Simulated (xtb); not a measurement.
The xtb input:
```
$ xtb mol.xyz --gfn 2 --etemp 5000 --json

# file mol.xyz
5

Si    -0.00000000     0.00000000    -0.00000000
H      0.85687118     0.83207387     0.84090169
H     -0.85685565    -0.82713035     0.84578045
H     -0.82961346     0.85438800    -0.84584481
H      0.82959793    -0.85933152    -0.84083733
```

Problem. What does this run give for the total energy (a free energy at this electronic temperature), dipole moment, partial charges in atom order, HOMO-LUMO gap?

Solution. 
```
Item                                                                                                    Value
-----------------------------------------------------------  ------------------------------------------------
total energy (a free energy at this electronic temperature)                                        -3.7640 Eh
dipole moment                                                                                          0.00 D
partial charges in atom order                                Si1 0.43, H2 -0.11, H3 -0.11, H4 -0.11, H5 -0.11
HOMO-LUMO gap                                                                                         6.71 eV
```
